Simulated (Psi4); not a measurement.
H₆Al₂, singlet, geometry from GFN2-xTB (such geometries of metal compounds can be far from the true shape), atoms displaced at random by about 0.05 Å a coordinate; Psi4 1.11 with B3LYP/3-21G.

The Psi4 input:
```
memory 2 GB

molecule {
0 1
  Al    1.27061591   -0.06760039    0.09310272
  Al   -1.21349343    0.09994853   -0.14424572
  H     0.08100412    1.16907439   -0.57344871
  H     1.12193811    0.08033901    1.54977685
  H     2.70163572   -0.02582528   -0.69323653
  H     0.07022017   -1.18250764   -0.52437900
  H    -1.27487908   -0.01146287    1.53232759
  H    -2.52788281   -0.05281608   -0.91647424
}

set basis 3-21g
set step_type sd

optimize('b3lyp')
print_variables()
```

It wrote (shortened):

```
gradient() will perform analytic gradient computation.

   => Loading Basis Set <=

    Name: 3-21G
    Role: ORBITAL
    Keyword: BASIS

         ---------------------------------------------------------
                                   SCF
               by Justin Turney, Rob Parrish, Andy Simmonett
                          and Daniel G. A. Smith
                              RKS Reference
         ---------------------------------------------------------

  ==> Geometry <==

    Molecular point group: c1
    Full point group: C1

    Geometry (in Angstrom), charge = 0, multiplicity = 1:

       Center              X                  Y                   Z               Mass
    ------------   -----------------  -----------------  -----------------  -----------------
         AL           1.242043438155    -0.081755067574     0.109806926284    26.981538530000
         AL          -1.242065901845     0.085793852426    -0.127541513716    26.981538530000
         H            0.052431648155     1.154919712426    -0.556744503716     1.007825032230
         H            1.093365638155     0.066184332426     1.566481056284     1.007825032230
         H            2.673063248155    -0.039979957574    -0.676532323716     1.007825032230
         H            0.041647698155    -1.196662317574    -0.507674793716     1.007825032230
         H           -1.303451551845    -0.025617547574     1.549031796284     1.007825032230
         H           -2.556455281845    -0.066970757574    -0.899770033716     1.007825032230

  Running in c1 symmetry.

  Rotational constants: A =      1.74215  B =      0.16235  C =      0.15643 [cm^-1]
  Rotational constants: A =  52228.48548  B =   4867.00367  C =   4689.53518 [MHz]
  Nuclear repulsion =   79.489332468118363

  Charge       = 0
  Multiplicity = 1
  Electrons    = 32
  Nalpha       = 16
  Nbeta        = 16

  ==> Algorithm <==

  SCF Algorithm Type is DF.
  DIIS enabled.
  MOM disabled.
  Fractional occupation disabled.
  Guess Type is SAD.
  Energy threshold   = 1.00e-08
  Density threshold  = 1.00e-08
  Integral threshold = 1.00e-12

  ==> Primary Basis <==

  Basis Set: 3-21G
    Blend: 3-21G
    Number of shells: 26
    Number of basis functions: 38
    Number of Cartesian functions: 38
    Spherical Harmonics?: false
    Max angular momentum: 1

  ==> DFT Potential <==

   => LibXC <=

    Version 7.1.2
[...]
  @DF-RKS Final Energy:  -485.77335338002399
    Total Energy =                       -485.7733533800239911
  @DF-RKS Final Energy:  -485.77338587336953
    Total Energy =                       -485.7733858733695342
  @DF-RKS Final Energy:  -485.77339132880218
    Total Energy =                       -485.7733913288021768
  @DF-RKS Final Energy:  -485.77341184863667
    Total Energy =                       -485.7734118486366697
  @DF-RKS Final Energy:  -485.77341305560333
    Total Energy =                       -485.7734130556033278
  @DF-RKS Final Energy:  -485.77344227497059
    Total Energy =                       -485.7734422749705914
  @DF-RKS Final Energy:  -485.77344718373809
    Total Energy =                       -485.7734471837380852
[...]
	----------------------------------------------------------------------------------------------
	    50    -485.77344718   -4.91e-06      1.69e-03      2.66e-04 o    1.42e-02      2.23e-03 o  ~
	----------------------------------------------------------------------------------------------

Next Geometry in Ang
	Fragment 1 (Ang)

	   Al   1.3358879970  -0.0112073932   0.0693093664
	   Al  -1.3365640199   0.0111682955  -0.0707264637
	    H   0.0151772176   1.1432593820  -0.1119154762
	    H   1.8494655232   0.0318592573   1.5780146807
	    H   2.1642969518  -0.0636725558  -1.2904532073
	    H  -0.0082400047  -1.1482302214  -0.0363628074
	    H  -2.0036987492   0.0666597377   1.3749005748
	    H  -2.0189399730  -0.0296396157  -1.5091569891

    Structure for next step:
    Molecular point group: c1
    Full point group: C1

    Geometry (in Angstrom), charge = 0, multiplicity = 1:

    AL           1.336224513184    -0.011193777340     0.069862096612
    AL          -1.336227503719     0.011181911267    -0.070173733480
    H            0.015513733784     1.143272997852    -0.111362745979
    H            1.849802039402     0.031872873100     1.578567410881
    H            2.164633467911    -0.063658939960    -1.289900477104
    H           -0.007903488520    -1.148216605580    -0.035810077203
    H           -2.003362233029     0.066673353530     1.375453305018
    H           -2.018603456801    -0.029625999884    -1.508604258920

PsiException: Could not converge geometry optimization in 50 iterations.

Traceback (most recent call last):
  File "psi4", line 375, in <module>
  File "<string>", line 29, in <module>
  File "site-packages/psi4/driver/driver.py", line 1371, in optimize

psi4.driver.p4util.exceptions.OptimizationConvergenceError: Could not converge geometry optimization in 50 iterations.

Printing out the relevant lines from the Psithon --> Python processed input file:
      H    -2.52788281   -0.05281608   -0.91647424
    """)
    core.IO.set_default_namespace("")
    core.set_global_option("BASIS", "3-21g")
    core.set_global_option("STEP_TYPE", "sd")
--> optimize('b3lyp')
    print_variables()

!-------------------------------------------------------------!
!                                                             !
!  Could not converge geometry optimization in 50 iterations. !
!                                                             !
!-------------------------------------------------------------!
```

The run did not converge; its last values are not results.
